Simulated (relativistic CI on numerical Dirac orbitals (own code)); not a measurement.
## Slater and spin-orbit integrals, Db⁷⁹⁺

Method of calculation: Dirac-Coulomb-Breit CI, separate exchange-only KLI orbitals for each configuration, model QED (radiative potential, 1s self-energy scaled to tabulated hydrogen-like ionisation energies), unscaled Slater integrals (own radial code, finite nucleus).

Slater integrals F^k, G^k are unscaled and averaged over j, outside the closed core [Ne]; ζ comes from projecting the Hamiltonian with its Breit term on Σ l·s of the shell.

- 3s²3p⁶3d⁸: F^2(3d,3d) = 908900, F^4(3d,3d) = 586520, ζ(3d) = 1.1504e+06 cm⁻¹; <r>(3d) = 0.112, <r^2>(3d) = 0.01455 (bohr units).
- 3s²3p⁵3d⁹: ζ(3p) = 1.0284e+07, F^2(3p,3d) = 798530, G^1(3p,3d) = 857440, G^3(3p,3d) = 567280, ζ(3d) = 1.1452e+06 cm⁻¹; <r>(3p) = 0.1211, <r^2>(3p) = 0.01722, <r>(3d) = 0.1121, <r^2>(3d) = 0.01457 (bohr units).
- 3s²3p⁴3d¹⁰: F^2(3p,3p) = 781320, ζ(3p) = 1.0284e+07 cm⁻¹; <r>(3p) = 0.1212, <r^2>(3p) = 0.01723 (bohr units).

Give the Racah parameters of the d shell in 3s²3p⁶3d⁸.

B = F²/49 − 5F⁴/441 = 11899 cm⁻¹ and C = 35F⁴/441 = 46549 cm⁻¹.

Averages of the first 10 configurations, taken without configuration mixing, which lowers the lowest level and can move excited configurations by several eV; other configurations of the list can lie among them:

```json
{"Configuration": "3s²3p⁶3d⁸", "Parity": "even", "States": "45", "Average energy above the lowest level (eV)": "295.9"}
{"Configuration": "3s²3p⁵3d⁹", "Parity": "odd", "States": "60", "Average energy above the lowest level (eV)": "1745.6"}
{"Configuration": "3s²3p⁴3d¹⁰", "Parity": "even", "States": "15", "Average energy above the lowest level (eV)": "3208.2"}
{"Configuration": "3s3p⁶3d⁹", "Parity": "even", "States": "20", "Average energy above the lowest level (eV)": "3447.8"}
{"Configuration": "3p⁶3d¹⁰", "Parity": "even", "States": "1", "Average energy above the lowest level (eV)": "6617.3"}
{"Configuration": "3s3p⁵3d¹⁰", "Parity": "odd", "States": "12", "Average energy above the lowest level (eV)": "4894.6"}
{"Configuration": "3s²3p⁶3d⁷4s", "Parity": "even", "States": "240", "Average energy above the lowest level (eV)": "4127.9"}
{"Configuration": "3s²3p⁶3d⁷4p", "Parity": "odd", "States": "720", "Average energy above the lowest level (eV)": "4776.1"}
{"Configuration": "3s²3p⁴3d⁹4s", "Parity": "even", "States": "300", "Average energy above the lowest level (eV)": "7014.0"}
{"Configuration": "3s²3p⁶3d⁷4d", "Parity": "even", "States": "1200", "Average energy above the lowest level (eV)": "5333.0"}
```

Time and hardware: the calculation behind this took 0.68 s on one thread (processor not recorded).
